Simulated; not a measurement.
All-electron atom: Fm39+ in [Kr] 4d10 4f14 5s1.

Method: scalar-relativistic Kohn-Sham, exchange-only LDA, spin-polarised, spherical densities, point nucleus; open shells are filled with parallel spins first (spin-orbit coupling, left out, can overturn this in heavy ions); computed with a radial shooting solver on a logarithmic mesh with Libxc functionals.

Energy parts (eV):
part                   energy
total              -923310.24
kinetic            1138773.63
electron-nucleus  -2299856.47
Hartree             250610.38
exchange            -12837.79

Orbitals (lengths in bohr, moments of r in powers of bohr; r(max) is where P^2 peaks):
\begin{tabular}{lrrr}
orbital & occ. & eigenvalue (eV) & r(max) \\ \hline
1s up & 1 & -144262.1 & 0.006893 \\
1s down & 1 & -144261.4 & 0.006893 \\
2s up & 1 & -28963.10 & 0.04216 \\
2s down & 1 & -28962.70 & 0.04216 \\
2p up & 3 & -23493.21 & 0.03707 \\
2p down & 3 & -23492.85 & 0.03707 \\
3s up & 1 & -8468.196 & 0.1201 \\
3s down & 1 & -8467.825 & 0.1201 \\
3p up & 3 & -6978.258 & 0.1251 \\
3p down & 3 & -6977.890 & 0.1251 \\
3d up & 5 & -5866.776 & 0.1026 \\
3d down & 5 & -5866.416 & 0.1026 \\
4s up & 1 & -3172.997 & 0.2649 \\
4s down & 1 & -3172.344 & 0.2649 \\
4p up & 3 & -2680.817 & 0.2870 \\
4p down & 3 & -2679.989 & 0.2870 \\
4d up & 5 & -2252.706 & 0.2880 \\
4d down & 5 & -2251.731 & 0.2880 \\
4f up & 7 & -1826.227 & 0.2435 \\
4f down & 7 & -1825.284 & 0.2435 \\
5s up & 1 & -1590.708 & 0.5159 \\
5s down & 0 & -1586.098 & 0.5152 \\
5p up & 0 & -1401.857 & 0.5635 \\
5p down & 0 & -1396.787 & 0.5628 \\
6s up & 0 & -964.8854 & 0.8726 \\
6s down & 0 & -961.1847 & 0.8734 \\
\end{tabular}

The highest occupied level is 5s up at -1590.7 eV. For comparison, the ionisation energy in NIST's Atomic Spectra Database is 1600 eV (theoretical). In exact Kohn-Sham theory the highest level is minus the ionisation energy, but local and semilocal functionals leave it too shallow, through self-interaction and a potential that decays too fast; potentials with the right tail come closer. Spin moment in Bohr magnetons: 1. The density falls to 0.001 e/bohr^3 at r = 1.09 bohr.

Timing: the calculation behind this needed 0.26 s (wall time) on one thread (processor not recorded).
